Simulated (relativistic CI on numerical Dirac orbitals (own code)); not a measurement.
# Line list: Electric-dipole lines, Es LXIII

Calculated at this level of theory: Dirac-Coulomb-Breit CI, separate exchange-only KLI orbitals for each configuration, model QED (radiative potential, 1s self-energy scaled to tabulated hydrogen-like ionisation energies), unscaled Slater integrals (own radial code, finite nucleus).

Configurations in the expansion (outside the closed core [Ar] 3d10): 4s2 4p6 4d, 4s2 4p6 4f, 4s2 4p5 4d2, 4s2 4p5 4d 4f, 4s 4p6 4d2, 4s 4p6 4d 4f, 4s2 4p6 5s, 4s2 4p6 5p, 4p6 4d3, 4p5 4d4, 4p5 4d3 4f, 4s 4p6 4f2, 4s 4p5 4f3, 4p6 4f3. Double excitations out of closed p, d and f shells are left out; levels of such configurations are missing from the list, as are those of other unlisted configurations, and high levels can miss mixing partners.

| λ vac (nm) | Lower | Upper | A (s⁻¹) | E lower (Ry) | E upper (Ry) |
| --- | --- | --- | --- | --- | --- |
| 1.6767 | 4s2 4p6 4d 2D_3/2 [1] | 4s2 4p5 4d2 2D°_3/2 [80] | 2.33e+13 | 0.0000 | 54.3498 |
| 1.6873 | 4s2 4p6 4f 2F°_7/2 [23] | 4s2 4p5 4d 4f 2G_9/2 [154] | 9.90e+12 | 30.1315 | 84.1400 |
| 1.6874 | 4s2 4p6 4d 2D_5/2 [2] | 4s2 4p5 4d2 2P°_3/2 [118] | 1.49e+13 | 6.4914 | 60.4967 |
| 1.6904 | 4s2 4p6 4f 2F°_7/2 [23] | 4s2 4p5 4d 4f 2F_7/2 [153] | 1.11e+13 | 30.1315 | 84.0398 |
| 1.6932 | 4s2 4p6 4d 2D_5/2 [2] | 4s2 4p5 4d2 2F°_7/2 [117] | 1.48e+13 | 6.4914 | 60.3098 |
| 1.6937 | 4s2 4p6 4d 2D_3/2 [1] | 4s2 4p5 4d2 2P°_1/2 [73] | 1.11e+13 | 0.0000 | 53.8037 |
| 1.6995 | 4s2 4p6 4d 2D_5/2 [2] | 4s2 4p5 4d2 2D°_5/2 [116] | 1.55e+13 | 6.4914 | 60.1098 |
| 1.7621 | 4s2 4p6 4d 2D_3/2 [1] | 4s2 4p5 4d2 4G°_5/2 [65] | 4.00e+12 | 0.0000 | 51.7140 |
| 1.9001 | 4s2 4p5 4d2 4F°_5/2 [5] | 4s 4p6 4d2 4F_5/2 [125] | 4.19e+12 | 18.6070 | 66.5670 |
| 1.9026 | 4s2 4p5 4d2 4D°_3/2 [3] | 4s 4p6 4d2 4F_3/2 [124] | 5.97e+12 | 18.1791 | 66.0747 |
| 1.9031 | 4s2 4p5 4d2 2H°_11/2 [13] | 4s 4p6 4d2 2G_9/2 [130] | 7.84e+12 | 25.1638 | 73.0465 |
| 1.9045 | 4s2 4p5 4d2 2G°_7/2 [6] | 4s 4p6 4d2 4F_5/2 [125] | 9.04e+12 | 18.7184 | 66.5670 |
| 1.9111 | 4s2 4p5 4d2 4F°_7/2 [10] | 4s 4p6 4d2 4F_5/2 [128] | 6.14e+12 | 24.7679 | 72.4500 |
| 1.9138 | 4s2 4p5 4d2 4G°_9/2 [9] | 4s 4p6 4d2 4F_7/2 [127] | 7.88e+12 | 24.6506 | 72.2666 |
| 1.9156 | 4s2 4p5 4d2 4G°_11/2 [25] | 4s 4p6 4d2 4F_9/2 [135] | 7.66e+12 | 31.1024 | 78.6737 |
| 3.0240 | 4s2 4p6 4d 2D_3/2 [1] | 4s2 4p6 4f 2F°_5/2 [24] | 4.79e+12 | 0.0000 | 30.1342 |
| 3.1055 | 4s2 4p5 4d2 4F°_5/2 [5] | 4s2 4p5 4d 4f 4G_7/2 [45] | 1.70e+12 | 18.6070 | 47.9510 |
| 3.1154 | 4s2 4p5 4d2 4D°_3/2 [3] | 4s2 4p5 4d 4f 4F_5/2 [43] | 1.44e+12 | 18.1791 | 47.4300 |
| 3.1306 | 4s2 4p5 4d2 2G°_7/2 [6] | 4s2 4p5 4d 4f 2H_9/2 [44] | 2.16e+12 | 18.7184 | 47.8265 |
| 3.1577 | 4s2 4p5 4d2 2G°_9/2 [19] | 4s2 4p5 4d 4f 2H_11/2 [86] | 1.75e+12 | 26.0709 | 54.9295 |
| 3.1692 | 4s2 4p5 4d2 2H°_11/2 [13] | 4s2 4p5 4d 4f 2I_13/2 [75] | 1.88e+12 | 25.1638 | 53.9173 |
| 3.1741 | 4s2 4p5 4d2 4G°_9/2 [9] | 4s2 4p5 4d 4f 4H_11/2 [69] | 1.22e+12 | 24.6506 | 53.3601 |
| 3.2397 | 4s2 4p6 4d 2D_3/2 [1] | 4s2 4p5 4d2 2P°_1/2 [22] | 3.44e+12 | 0.0000 | 28.1284 |
| 3.2450 | 4s2 4p6 4d 2D_5/2 [2] | 4s2 4p5 4d2 2D°_5/2 [33] | 4.00e+12 | 6.4914 | 34.5732 |
| 3.2711 | 4s2 4p6 4d 2D_5/2 [2] | 4s2 4p5 4d2 2P°_3/2 [32] | 2.96e+12 | 6.4914 | 34.3494 |
| 3.3144 | 4s2 4p6 4d 2D_3/2 [1] | 4s2 4p5 4d2 2D°_3/2 [21] | 2.80e+12 | 0.0000 | 27.4944 |
| 3.3639 | 4s2 4p6 4d 2D_5/2 [2] | 4s2 4p5 4d2 2F°_7/2 [31] | 2.23e+12 | 6.4914 | 33.5811 |
| 3.6232 | 4s2 4p5 4d2 4F°_9/2 [27] | 4s2 4p5 4d 4f 2H_11/2 [102] | 1.58e+12 | 31.6556 | 56.8063 |
| 3.6385 | 4s2 4p5 4d2 4G°_11/2 [25] | 4s2 4p5 4d 4f 4H_13/2 [96] | 1.57e+12 | 31.1024 | 56.1477 |
| 3.6893 | 4s2 4p5 4d2 2F°_7/2 [31] | 4s2 4p5 4d 4f 2G_9/2 [112] | 2.11e+12 | 33.5811 | 58.2814 |

Terms are leading LS components. Brackets give the number of a level in order of energy, since labels repeat. The list gives strong lines, with weight on those to low levels, without lines whose two gauges differ by over a factor of 2.5, among the lowest 200 of 2140 levels, so that lines to higher ones, which can be the strongest, are missing. Levels whose partners in the same complex of configurations lie outside the list can be far off, and so can their lines. Rates are taken at the computed energies, electric ones in the length gauge.

At this charge energies of transitions that change n are usually good to better than 1 %, and those within a shell (Δn = 0) to a few per cent.

LS names give the leading component of a level, which can be under half, so a name can repeat, a term be missing and a line seem to break the LS rules.

Time and hardware: the run behind this needed 1.9 s of wall time on one thread of Intel Xeon Platinum 8488C (Sapphire Rapids). The host was shared, so the time is rough.
